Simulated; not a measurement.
Values are calculated unless marked as measured or tabulated.
Kr+, configuration [Ar] 3d10 4p5 5p2 (not the ground configuration). Level of theory: scalar-relativistic Kohn-Sham, PBE, spin-polarised, spherical densities, finite nucleus; open shells are filled with parallel spins first; Fermi nuclear charge, rms radius 4.1884 fm (a radial shooting solver on a logarithmic mesh with Libxc functionals).

Local quantities along the radius. ELF = 1/(1 + alpha^2) is the electron localisation function; alpha = (tau - tau_W)/tau_unif compares the Pauli kinetic energy density with that of the uniform gas (summed over spins). tau is taken from the large components.

```
   r/bohr * ELF (the largest magnitude, 0.999, reaches the edge; | marks zero)
 0.003875 |                                                      *
  0.00521 |                                                      *
 0.006949 |                                                      *
 0.009342 |                                                      *
  0.01246 |                                                      *
  0.01675 |                                                      *
  0.02234 |                                                     *
  0.03004 |                                                  *
  0.04039 |                                     *
  0.05387 |                   *
  0.07242 |                 *
   0.0966 |                               *
   0.1299 |                                          *
   0.1732 |                                     *
   0.2329 |                *
   0.3131 |                   *
   0.4176 |                                      *
   0.5615 |                                         *
   0.7488 |                            *
    1.007 |        *
    1.343 |                    *
    1.805 |                                 *
    2.427 |       *
    3.237 |      *
    4.353 |                                   *
    5.805 |                               *
    7.805 |        *
    10.41 *
```

On this mesh the ELF has minima near r = 0.062, 0.27, 1.0, 2.8 bohr, which separate the shells, and maxima near 0.13 (0.78), 0.48 (0.77), 1.8 (0.61), 5.0 (0.68).

The calculation behind this took 0.2 s (wall time) on one thread (processor not recorded).
